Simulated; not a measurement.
C3H4IIn, SMILES `C#[C][In]([CH3])[I]` at its PBE0-D4/def2-TZVP geometry, where that method's forces vanish. Total charge 0; spin multiplicity 1. In, I takes the def2 core potential.

```xyz
9

C     0.9258    0.5857    2.8404
C     0.3783    0.4927    1.7666
In   -0.5477    0.3182   -0.0900
C     0.0759   -0.8139   -1.7834
I    -2.7973    1.7403   -0.2931
H     1.4034    0.6728    3.7901
H    -0.7890   -1.0532   -2.3999
H     0.7757   -0.2147   -2.3684
H     0.5751   -1.7278   -1.4621
```

Task: What forces (eV/Å) does r2SCAN-D4/def2-TZVPP give on these atoms? (Best estimate.)

Result: Computed: 
```
C1   0.177  0.031  0.349
C2  -0.142 -0.021 -0.276
In3  0.023 -0.014  0.012
C4   0.017 -0.046 -0.070
I5  -0.046  0.031 -0.004
H6  -0.023 -0.005 -0.045
H7   0.024  0.009  0.019
H8  -0.019 -0.012  0.017
H9  -0.011  0.027 -0.002
```

Wall times of runs on this molecule (9 atoms): PBE0-D4/def2-TZVPP single point, 3.8 s; PBE0-D4/def2-TZVP vibrational analysis, 2.9 min. They ran on 4 threads of Arm Neoverse V2. The hosts were shared, so the times are rough. The program was a development build.
